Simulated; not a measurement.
Molecule: hydrogen fluoride with 2 CH3OH, C$_{2}$H$_{9}$FO$_{2}$, net charge 0, singlet state. SMILES: CO.CO.F
Structure (B3LYP-D3(BJ)/def2-TZVP minimum search):
```xyz
14

F      0.9918    -1.6308    -0.4268
H      0.4530    -1.3170     0.3174
C      1.0924     2.0622    -1.0975
O      0.1473     0.9998    -0.9975
H      1.9457     1.9088    -0.4306
H      0.5787     2.9777    -0.8089
H      1.4546     2.1729    -2.1230
H      0.5852     0.1622    -1.2175
C     -1.8247    -0.8886     1.3485
O     -0.4731    -0.4433     1.2232
H     -2.4363    -0.1282     1.8388
H     -1.8140    -1.7846     1.9661
H     -2.2589    -1.1303     0.3749
H     -0.4338     0.3221     0.6117
```

Property: vertical triplet-singlet gap (E(triplet) - E(singlet); each state is the SCF solution reached for its spin), in kJ/mol. Correlated levels leave the core frozen unless marked. UHF or UKS for open shells. No spin-orbit coupling. Non-relativistic. CBS(X,Y): correlation extrapolated as X^-3; Hartree-Fock from the larger set. [CCSD(T)-MP2]/basis is that difference in the basis named.

```csv
level,program,vertical triplet-singlet gap (kJ/mol)
HF/aug-cc-pVDZ,unnamed code,660.0
HF/aug-cc-pVTZ,unnamed code,657.5
SVWN5/def2-TZVPD,unnamed code,614.7
PBE/def2-TZVPD,unnamed code,620.8
r2SCAN/def2-TZVPD,unnamed code,660.4
BHLYP/def2-TZVPD,unnamed code,713.5
CAM-B3LYP/def2-TZVPD,unnamed code,713.0
wB97M-V/def2-TZVPD,unnamed code,727.5
wB97X-V/def2-TZVPD,unnamed code,737.7
MP2/aug-cc-pVDZ,unnamed code,757.8
RI-MP2/aug-cc-pVTZ,unnamed code,770.5
RI-MP2/aug-cc-pVQZ,unnamed code,776.5
"RI-MP2/CBS(aug-cc-pVTZ,aug-cc-pVQZ)",unnamed code,781.2
SCS-MP2/aug-cc-pVDZ,unnamed code,760.1
SCS-MP2/aug-cc-pVTZ,unnamed code,773.4
CCSD/aug-cc-pVDZ,unnamed code,716.2
CCSD/aug-cc-pVTZ,unnamed code,724.7
CCSD(T)/aug-cc-pVDZ,unnamed code,712.0
CCSD(T)/aug-cc-pVTZ,unnamed code,722.0
"RI-MP2/CBS(aug-cc-pVTZ,aug-cc-pVQZ)+[CCSD(T)-MP2]/aug-cc-pVDZ",unnamed code,735.4
"RI-MP2/CBS(aug-cc-pVTZ,aug-cc-pVQZ)+[CCSD(T)-MP2]/aug-cc-pVTZ",unnamed code,732.6
```
